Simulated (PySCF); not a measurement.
**Electron correlation in Te³⁺ (tellurium, charge +3)**

[Kr] 4d10 5s2 5p1, 2P determinant. Computed with PySCF 2.14 in aug-cc-pVQZ-DK3 (9s8p6d3f2g, 102 functions), with the spin-free X2C one-electron Hamiltonian (Gaussian nucleus). Frozen: [Kr] 4d10; 3 electrons correlated.

```tsv
level	correlation energy (mhartree)
CCSD	-48.71
(T)	-0.61
CCSD(T)	-49.32
```

Diagnostics: T1 = 0.0074, D1 = 0.0169, largest double amplitude 0.092.

Cost of the coupled-cluster step: about 12 core-seconds, for 3 correlated electrons.

Iterations:

```
CC2 = 0
CCSD nocc = (np.int64(2), np.int64(1)), nmo = (79, 79)
frozen orbitals [[0, 1, 2, 3, 4, 5, 6, 7, 8, 9, 10, 11, 12, 13, 14, 15, 16, 17, 18, 19, 20, 21, 22], [0, 1, 2, 3, 4, 5, 6, 7, 8, 9, 10, 11, 12, 13, 14, 15, 16, 17, 18, 19, 20, 21, 22]]
max_cycle = 100
direct = 0
conv_tol = 1e-08
conv_tol_normt = 1e-06
diis_space = 8
diis_start_cycle = 0
Init t2, MP2 energy = -0.0377107551642832
Init E_corr(UCCSD) = -0.0377107551646183
cycle = 1  E_corr(UCCSD) = -0.0450393528032271  dE = -0.00732859764  norm(t1,t2) = 0.0378979
cycle = 2  E_corr(UCCSD) = -0.0473245733436648  dE = -0.00228522054  norm(t1,t2) = 0.014658
cycle = 3  E_corr(UCCSD) = -0.0487221251047468  dE = -0.00139755176  norm(t1,t2) = 0.00612158
cycle = 4  E_corr(UCCSD) = -0.0487096606593886  dE = 1.24644454e-05  norm(t1,t2) = 0.000579204
cycle = 5  E_corr(UCCSD) = -0.0487145171752586  dE = -4.85651587e-06  norm(t1,t2) = 5.80228e-05
cycle = 6  E_corr(UCCSD) = -0.0487135443307908  dE = 9.72844468e-07  norm(t1,t2) = 7.12255e-06
cycle = 7  E_corr(UCCSD) = -0.0487137978930492  dE = -2.53562258e-07  norm(t1,t2) = 1.47344e-06
cycle = 8  E_corr(UCCSD) = -0.0487137650579506  dE = 3.28350986e-08  norm(t1,t2) = 3.10897e-07
cycle = 9  E_corr(UCCSD) = -0.0487137625379485  dE = 2.5200021e-09  norm(t1,t2) = 5.50828e-08
UCCSD converged
E(UCCSD) = -6788.693328515975  E_corr = -0.0487137625379485
UCCSD(T) correction = -0.000605835623299686
```
